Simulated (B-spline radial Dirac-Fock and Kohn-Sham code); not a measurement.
These are calculated numbers from a radial B-spline solver; the model is multi-electron Dirac-Fock with separately optimised hole states, Breit and Lamb-shift corrections added in first order. The model has no electron correlation.

**Question.** Identify the element and charge state from the binding energies below (tabulated ground configuration; the least bound level is included).

```
level  binding energy (eV)
   L1              23270.6
   M2               6189.0
   M5               4483.7
   N1               2293.9
   N3               1871.6
   N6               1197.8
 O2,3                921.7
```

**Answer.** Np²⁹⁺: Z = 93 with 64 electrons, [Kr] 4d10 4f14 5s2 5p2.
